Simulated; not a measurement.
Ti+, 21 electrons, occupied as [Ar] 4s1 5s2 (not the ground configuration). All-electron calculation, non-relativistic Kohn-Sham, PBEsol, spin-polarised, spherical densities, point nucleus; open shells are filled with parallel spins first. Program: a radial shooting solver on a logarithmic mesh with Libxc functionals.

Unscreened Slater integrals over Kohn-Sham orbitals (cm^-1). They are taken over the spin-up orbitals. Empty in this configuration: 4p.

integral    value
F0(5s,5s)   34356
F0(5s,4s)   42403
G0(5s,4s)  2668.3
F0(5s,3p)   46343
G1(5s,3p)  1557.0
F0(5s,3s)   46473
G0(5s,3s)  1120.6
F0(5s,4p)   41514
G1(5s,4p)  4299.7
F0(4s,4s)   75736
F0(4s,3p)   95565
G1(4s,3p)  7796.6
F0(4s,3s)   96147
G0(4s,3s)  5612.9
F0(4s,4p)   70508
G1(4s,4p)   47103
F0(3p,3p)  190490
F2(3p,3p)   96133
F0(3p,3s)  195070
G1(3p,3s)  129980
F0(3p,4p)   85546
F2(3p,4p)   20018
G0(3p,4p)  5316.3
G2(3p,4p)  6323.5
F0(3s,3s)  200100
F0(3s,4p)   86006
G1(3s,4p)  6319.2
F0(4p,4p)   66377
F2(4p,4p)   35200

Cost: the run behind this took 0.2 s of wall time on one thread of Arm Neoverse N1. The host was shared with other jobs, which can slow a run.
